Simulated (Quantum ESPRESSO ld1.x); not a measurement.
All-electron atom: No2+ in [Rn] 5f13 7d1 (not the ground configuration). Method: scalar-relativistic Kohn-Sham, LDA (Slater exchange, VWN5 correlation), spin-polarised, spherical densities, point nucleus; open shells are filled with parallel spins first; computed with ld1.x of Quantum ESPRESSO 7.5.

Unscreened Slater integrals over Kohn-Sham orbitals (hartree). They are taken over the spin-up orbitals.

integral,value
"F0(7d,7d)",0.15517
"F2(7d,7d)",0.085352
"F4(7d,7d)",0.059112
"F0(7d,5f)",0.20933
"F2(7d,5f)",0.025991
"F4(7d,5f)",0.011432
"G1(7d,5f)",0.0093124
"G3(7d,5f)",0.0080936
"G5(7d,5f)",0.0064194
"F0(7d,6p)",0.20433
"F2(7d,6p)",0.038937
"G1(7d,6p)",0.027040
"G3(7d,6p)",0.018281
"F0(7d,6s)",0.20783
"G2(7d,6s)",0.015846
"F0(5f,5f)",0.90491
"F2(5f,5f)",0.44815
"F4(5f,5f)",0.29283
"F6(5f,5f)",0.21517
"F0(5f,6p)",0.68622
"F2(5f,6p)",0.29171
"G2(5f,6p)",0.17916
"G4(5f,6p)",0.13365
"F0(5f,6s)",0.80850
"G3(5f,6s)",0.24296
"F0(6p,6p)",0.59761
"F2(6p,6p)",0.32694
"F0(6p,6s)",0.65916
"G1(6p,6s)",0.39628
"F0(6s,6s)",0.75567

Derived for the open shells (J is the average intra-shell exchange parameter used in DFT+U). 5f: F4/F2 = 0.653, F6/F2 = 0.480, J = (286 F2 + 195 F4 + 250 F6)/6435 = 0.03715 hartree. 7d: Racah B = F2/49 - 5 F4/441 = 0.001072 hartree, C = 35 F4/441 = 0.004691 hartree, C/B = 4.38, F4/F2 = 0.693, J = (F2 + F4)/14 = 0.01032 hartree.

The run behind this took 1.1 s on one thread (processor not recorded).
